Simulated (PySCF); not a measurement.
The multiplicity was assumed; other spin states weren't computed. The geometry has D3h symmetry (within 0.05 Å) and had no frequency check at the DFT level, so a distortion to lower symmetry isn't ruled out.

```xyz
6

Mg     1.7104    -0.0009     0.0045
O      0.9747     1.6861     0.0032
Mg    -0.8544     1.4817    -0.0018
O     -1.9476     0.0011    -0.0052
Mg    -0.8560    -1.4807    -0.0028
O      0.9728    -1.6872     0.0020
```

Charge 0, multiplicity 1.

Give the Mulliken and meta-Löwdin atomic charges from PBE0-D3(BJ)/def2-SVP // B3LYP-D3(BJ)/def2-SVP (PySCF).


```json
[
 {"atom": "Mg1", "Mulliken (e)": "0.83", "meta-Löwdin (e)": "1.35"},
 {"atom": "O2", "Mulliken (e)": "-0.83", "meta-Löwdin (e)": "-1.35"},
 {"atom": "Mg3", "Mulliken (e)": "0.83", "meta-Löwdin (e)": "1.35"},
 {"atom": "O4", "Mulliken (e)": "-0.83", "meta-Löwdin (e)": "-1.35"},
 {"atom": "Mg5", "Mulliken (e)": "0.83", "meta-Löwdin (e)": "1.35"},
 {"atom": "O6", "Mulliken (e)": "-0.83", "meta-Löwdin (e)": "-1.35"}
]
```
